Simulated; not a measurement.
`C=C[Si](O)(O)C=C`. Total charge 0; spin multiplicity 1.

```xyz
15

C    -1.842    1.455   -1.139
C    -1.329    0.252   -0.892
Si    0.424   -0.005   -0.346
O     1.332    1.326   -0.685
O     0.917   -1.352   -1.153
C     0.608   -0.244    1.483
C     0.727   -1.442    2.049
H    -1.246    2.359   -1.043
H    -2.876    1.596   -1.443
H    -1.977   -0.616   -0.997
H     1.316    1.634   -1.592
H     1.798   -1.672   -0.952
H     0.597    0.633    2.129
H     0.735   -2.353    1.457
H     0.817   -1.572    3.124
```

(1) List the harmonic frequencies (cm⁻¹, unscaled) at PBE0-D4/def2-TZVP. (Best estimate.)

(2) Is this a minimum?

(3) Give the ideal-gas thermochemistry at 298.15 K and 1 bar (rigid rotor, harmonic oscillator; point group C2, symmetry number 2).

Results:

(1) The calculation gave: 70, 82, 164, 164, 171, 257, 285, 306, 311, 402, 446, 514, 572, 641, 726, 806, 879, 899, 933, 1005, 1006, 1010, 1026, 1052, 1053, 1290, 1292, 1442, 1443, 1671, 1674, 3129, 3129, 3146, 3146, 3211, 3211, 3912, 3914.

(2) Yes, all 39 modes are real.

(3) Zero-point energy 301.4 kJ/mol; H(298) − E = 329.3 kJ/mol; entropy 389.9 J/(mol·K), of which translation 168.2, rotation 112.5, vibration 109.2; G(298) − E = 213.0 kJ/mol. Modes under 100 cm⁻¹ are hindered rotations or soft bends, so the harmonic entropy is rough.

Wall-clock times of runs on this molecule (15 atoms): PBE0-D4/def2-TZVP relaxation, 68 s; PBE0-D4/def2-TZVP vibrational analysis, 8.1 min. They ran on 4 threads of Arm Neoverse V1. The hosts were shared, so the times are rough. The program was a development build.
